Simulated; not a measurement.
Values are calculated unless marked as measured or tabulated.
Species: Fr LXII. Configuration: [Ar] 3d8 (the NIST ground configuration).

Code: a radial shooting solver on a logarithmic mesh with Libxc functionals. Model: Dirac Kohn-Sham, PBE, spin-unpolarised, spherical densities, finite nucleus; open shells fill j = l - 1/2 first; Fermi nuclear charge, rms radius 5.6951 fm.

Energy parts (eV):
| part | energy |
|---|---|
| total | -569143.65 |
| kinetic | 691480.18 |
| electron-nucleus | -1336209.51 |
| Hartree | 83243.23 |
| exchange-correlation | -7657.55 |

Orbitals (lengths in bohr, moments of r in powers of bohr; r(max) is where P^2 peaks; r(90%) holds 90 % of the orbital's charge):
orbital	occ.	eigenvalue (eV)	<1/r>	r(max)	r(90%)	small-component weight
1s1/2	2	-105120.5	111.3	0.008953	0.0273	1.12e-01
2s1/2	2	-22399.34	27.92	0.05268	0.0965	2.62e-02
2p1/2	2	-21744.42	27.87	0.03808	0.0839	2.63e-02
2p3/2	4	-18813.24	21.45	0.04634	0.0964	2.28e-02
3s1/2	2	-8188.538	10.54	0.1462	0.228	9.46e-03
3p1/2	2	-7905.985	10.45	0.1354	0.219	9.40e-03
3p3/2	4	-7192.796	8.754	0.1511	0.240	8.43e-03
3d3/2	4	-6760.018	8.627	0.1159	0.214	8.24e-03
3d5/2	4	-6606.900	8.266	0.1201	0.219	7.99e-03

The highest occupied level is 3d5/2 at -6606.9 eV. Summed over all electrons, <r^2> = 0.4434 bohr^2, which gives a Langevin (diamagnetic) susceptibility term of -0.351 x 10^-6 cm^3/mol. For comparison, the ionisation energy in NIST's Atomic Spectra Database is 6678 eV (theoretical). In exact Kohn-Sham theory the highest level is minus the ionisation energy, but local and semilocal functionals leave it too shallow, through self-interaction and a potential that decays too fast; potentials with the right tail come closer.

Beside tabulated values, note that spin-unpolarised runs miss the spin-polarisation part of the exchange energy of open shells.

Timing: the run behind this took 0.07 s (wall time) on one thread (processor not recorded).
